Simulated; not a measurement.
`[CH3][Al]([NH2])[OH]` + H–F → `[NH2][Al]([OH])[F]` + CH₄  (ligand exchange at the Al–C bond)

Program: an electronic-structure code. Geometries: PBE0-D4/def2-TZVP. ΔE: electronic, gas phase. CBS: MP2 limit from def2 TZ/QZ plus the TZ coupled-cluster correction, frozen cores. This one scheme is used for every species. Functionals use def2-TZVPP. B3LYP here is the variant with VWN-RPA as its local correlation; programs differ in this. HSE06 is defined as in plane-wave codes. Each species was taken in one conformer, which may not be the lowest.

```
             level  ΔE (kJ/mol)  difference from CCSD(T)/CBS
       LDA (SPW92)       -171.8                         12.8
            PBE-D4       -175.3                          9.3
         revPBE-D4       -175.1                          9.5
           BLYP-D4       -188.1                         -3.5
            B97M-V       -192.4                         -7.8
          B3LYP-D4       -189.7                         -5.1
        r2SCANh-D4       -189.2                         -4.6
        r2SCAN0-D4       -188.6                         -4.0
          HSE06-D4       -177.4                          7.2
          BHLYP-D4       -195.0                        -10.4
      CAM-B3LYP-D4       -192.8                         -8.2
           ωB97X-V       -187.0                         -2.4
           ωB97M-V       -184.5                          0.1
            B2PLYP       -193.4                         -8.8
          PBE-QIDH       -184.5                          0.1
               PBE       -178.0                          6.6
            revPBE       -179.4                          5.2
              BLYP       -193.1                         -8.5
            r2SCAN       -190.6                         -6.0
              PBE0       -180.2                          4.4
             B3LYP       -193.8                         -9.2
           r2SCANh       -190.1                         -5.5
             HSE06       -179.7                          4.9
             BHLYP       -198.7                        -14.1
           LC-ωPBE       -186.0                         -1.4
RPA@PBE/def2-TZVPP       -184.3                          0.3
       HF/def2-SVP       -206.9                        -22.3
      MP2/def2-SVP       -198.5                        -13.9
     CCSD/def2-SVP       -198.2                        -13.6
     HF/def2-TZVPP       -206.6                        -22.0
    MP2/def2-TZVPP       -187.5                         -2.9
SCS-MP2/def2-TZVPP       -192.2                         -7.6
   CCSD/def2-TZVPP       -188.9                         -4.3
CCSD(T)/def2-TZVPP       -185.8                         -1.2
     HF/def2-QZVPP       -208.3                        -23.7
    MP2/def2-QZVPP       -187.4                         -2.8
SCS-MP2/def2-QZVPP       -192.1                         -7.5
      HF/CBS(def2)       -208.6                        -24.0
     MP2/CBS(def2)       -186.3                         -1.7
    CCSD/CBS(def2)       -187.7                         -3.1
       CCSD(T)/CBS       -184.6                            0
```

Problem. What do rigid-rotor, harmonic-oscillator terms from PBE0-D4/def2-TZVP frequencies (298.15 K, 1 bar) make of the CCSD(T)/CBS value? (An estimate is asked.)

Solution. Computed: ΔZPE = +6.1 kJ/mol, ΔH = -180.7 kJ/mol, ΔS = -19 J/(mol·K), ΔG = -175.0 kJ/mol. Modes under 50 cm⁻¹ make the entropy rough.

Largest T1 diagnostic among the species: 0.012.

In def2-TZVPP, CCSD(T) changes the Hartree–Fock value by +20.8 kJ/mol (the triples alone add +3.0 kJ/mol) and MP2 changes it by +19.1 kJ/mol. From BLYP to BHLYP (50 % exact exchange), in def2-TZVPP and without D4, ΔE moves by −5.6 kJ/mol.

CCSD(T)/CBS has its own doubt, a few kJ/mol and more with outer-core shells, so smaller differences from it don't rank the levels.

Wall times of runs on species here (2 to 10 atoms): BLYP-D4/def2-TZVPP single point (4 runs), 0.15 to 2.2 s each; PBE0-D4/def2-TZVPP single point (4 runs), 0.15 to 2.8 s each; B3LYP-D4/def2-TZVPP single point (4 runs), 0.25 to 4.2 s each; wB97X-V/def2-TZVPP single point (4 runs), 0.4 to 7.5 s each; wB97M-V/def2-TZVPP single point (4 runs), 0.55 to 11 s each; PBE0-D4/def2-TZVP vibrational analysis (4 runs), 1.2 s to 2.7 min each. They ran on 2 threads (processor not recorded). The program was a development build.
